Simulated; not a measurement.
Ionisation ladder of dysprosium, from Dy XXIII to Dy XLIV. Each ion is in the ground configuration listed by NIST, and IE = E(next ion) - E(this ion). Method: Dirac Kohn-Sham, exchange-only PBE, spin-unpolarised, spherical densities, finite nucleus; open shells fill j = l - 1/2 first; Fermi nuclear charge, rms radius 5.2218 fm; computed with a radial shooting solver on a logarithmic mesh with Libxc functionals.

species         configuration  E (hartree)  IE, Delta-SCF (eV)  -e(HOMO) (eV)   HOMO  IE, NIST (eV)       kind  error (eV)
Dy XXIII             [Kr] 4d8  -11968.7496              743.84         723.25  4d5/2            743     theory        +0.8
Dy XXIV              [Kr] 4d7  -11941.4142              785.43         764.53  4d5/2            786     theory        -0.6
Dy XXV               [Kr] 4d6  -11912.5500              827.66         806.44  4d5/2            827     theory        +0.7
Dy XXVI              [Kr] 4d5  -11882.1343              870.49         848.97  4d5/2            872     theory        -1.5
Dy XXVII             [Kr] 4d4  -11850.1444              923.90         901.85  4d3/2            924     theory        -0.1
Dy XXVIII            [Kr] 4d3  -11816.1916              968.41         946.06  4d3/2            969     theory        -0.6
Dy XXIX              [Kr] 4d2  -11780.6032              1013.5         990.86  4d3/2           1014     theory        -0.5
Dy XXX               [Kr] 4d1  -11743.3577              1059.2         1036.2  4d3/2           1059     theory        +0.2
Dy XXXI                  [Kr]  -11704.4339              1232.3         1209.4  4p3/2           1232     theory        +0.3
Dy XXXII    [Ar] 3d10 4s2 4p5  -11659.1475              1278.2         1255.2  4p3/2           1275     theory        +3.2
Dy XXXIII   [Ar] 3d10 4s2 4p4  -11612.1728              1324.5         1301.3  4p3/2           1325     theory        -0.5
Dy XXXIV    [Ar] 3d10 4s2 4p3  -11563.4984              1371.0         1347.7  4p3/2           1371     theory        0.0
Dy XXXV     [Ar] 3d10 4s2 4p2  -11513.1141              1472.6         1448.3  4p1/2           1468     theory        +4.6
Dy XXXVI    [Ar] 3d10 4s2 4p1  -11458.9958              1521.5         1497.0  4p1/2           1520     theory        +1.5
Dy XXXVII       [Ar] 3d10 4s2  -11403.0799              1647.6         1623.1  4s1/2           1638     theory        +9.6
Dy XXXVIII      [Ar] 3d10 4s1  -11342.5302              1697.2         1672.3  4s1/2         1691.7  semi-emp.        +5.5
Dy XXXIX            [Ar] 3d10  -11280.1605              2880.9         2826.6  3d5/2           2882     theory        -1.1
Dy XL                [Ar] 3d9  -11174.2880              2990.7         2935.6  3d5/2           2987     theory        +3.7
Dy XLI               [Ar] 3d8  -11064.3825              3101.9         3046.0  3d5/2           3098     theory        +3.9
Dy XLII              [Ar] 3d7  -10950.3896              3214.6         3158.0  3d5/2           3217     theory        -2.4
Dy XLIII             [Ar] 3d6  -10832.2553              3328.7         3271.4  3d5/2           3331     theory        -2.3
Dy XLIV              [Ar] 3d5  -10709.9267              3444.3         3386.3  3d5/2           3445     theory        -0.7

Reference values: NIST Atomic Spectra Database (exp. = measured, semi-emp. = semi-empirical, theory = theoretical value adopted there). The ionisation energy per charge of the ion left behind rises most, in proportion, at Dy XXXIX ([Ar] 3d10), from 44.662 to 73.870 eV. Spin polarisation and multiplet splitting are left out, so open shells lie too high by an amount that depends on their filling.

Beside tabulated values, note that spin-unpolarised runs miss the spin-polarisation part of the exchange energy of open shells.

Cost: 23 timed runs behind this took 0.07 to 0.12 s of wall time each (median 0.09 s), on one thread (processor not recorded).
